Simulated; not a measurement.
Po IX, configuration [Xe] 4f14 5d8.

All-electron calculation, scalar-relativistic Kohn-Sham, SCAN, spin-polarised, spherical densities, finite nucleus; open shells are filled with parallel spins first (spin-orbit coupling, left out, can overturn this in heavy ions); meta-GGA in the generalised Kohn-Sham scheme; Fermi nuclear charge, rms radius 5.5628 fm. Program: a radial shooting solver on a logarithmic mesh with Libxc functionals.

Energy parts (eV):
total: -603332.01
kinetic: 686359.18
electron-nucleus: -1500853.06
Hartree: 222059.35
exchange-correlation: -10897.47

Orbitals (lengths in bohr, moments of r in powers of bohr; r(max) is where P^2 peaks):
| orbital | occ. | eigenvalue (eV) | <1/r> | <r^2> | <r> | r(max) |
|---|---|---|---|---|---|---|
| 1s up | 1 | -93435.21 | 105.2 | 0.0003356 | 0.01554 | 0.009479 |
| 1s down | 1 | -93435.20 | 105.2 | 0.0003356 | 0.01554 | 0.009479 |
| 2s up | 1 | -16989.90 | 24.75 | 0.005071 | 0.06536 | 0.05521 |
| 2s down | 1 | -16989.70 | 24.75 | 0.005071 | 0.06536 | 0.05521 |
| 2p up | 3 | -14509.66 | 21.54 | 0.004358 | 0.05967 | 0.04622 |
| 2p down | 3 | -14509.45 | 21.54 | 0.004358 | 0.05967 | 0.04622 |
| 3s up | 1 | -4224.163 | 9.175 | 0.03252 | 0.1686 | 0.1556 |
| 3s down | 1 | -4224.065 | 9.175 | 0.03252 | 0.1686 | 0.1556 |
| 3p up | 3 | -3514.368 | 8.247 | 0.03393 | 0.1710 | 0.1563 |
| 3p down | 3 | -3514.245 | 8.247 | 0.03393 | 0.1710 | 0.1563 |
| 3d up | 5 | -2809.943 | 7.715 | 0.02818 | 0.1552 | 0.1277 |
| 3d down | 5 | -2809.733 | 7.715 | 0.02818 | 0.1552 | 0.1277 |
| 4s up | 1 | -1076.947 | 3.958 | 0.1542 | 0.3698 | 0.3495 |
| 4s down | 1 | -1076.573 | 3.957 | 0.1542 | 0.3698 | 0.3496 |
| 4p up | 3 | -843.3054 | 3.550 | 0.1770 | 0.3948 | 0.3693 |
| 4p down | 3 | -842.9747 | 3.550 | 0.1770 | 0.3948 | 0.3694 |
| 4d up | 5 | -578.3708 | 3.196 | 0.1975 | 0.4138 | 0.3746 |
| 4d down | 5 | -577.9879 | 3.197 | 0.1973 | 0.4137 | 0.3747 |
| 4f up | 7 | -288.6564 | 2.818 | 0.2177 | 0.4280 | 0.3348 |
| 4f down | 7 | -288.2005 | 2.821 | 0.2170 | 0.4274 | 0.3348 |
| 5s up | 1 | -287.0069 | 1.696 | 0.7245 | 0.8054 | 0.7518 |
| 5s down | 1 | -284.7565 | 1.703 | 0.7206 | 0.8032 | 0.7498 |
| 5p up | 3 | -219.5054 | 1.477 | 0.9154 | 0.9039 | 0.8355 |
| 5p down | 3 | -216.9602 | 1.482 | 0.9124 | 0.9021 | 0.8340 |
| 5d up | 5 | -140.9699 | 1.205 | 1.323 | 1.082 | 0.9687 |
| 5d down | 3 | -138.4647 | 1.204 | 1.330 | 1.084 | 0.9662 |

The highest occupied level is 5d down at -138.46 eV. The spin density at the nucleus is -21.97 e/bohr^3 (1s -0.76, 2s -0.90, 3s -0.15, 4s 7.54, 5s -27.69). Summed over all electrons, <r^2> = 24.51 bohr^2, which gives a Langevin (diamagnetic) susceptibility term of -19.4 x 10^-6 cm^3/mol. The electron density at the nucleus is 3.486e+06 e/bohr^3 (large components only). The density falls to 0.001 e/bohr^3 at r = 2.50 bohr.

The run behind this needed 0.31 s of wall time on one thread (processor not recorded).
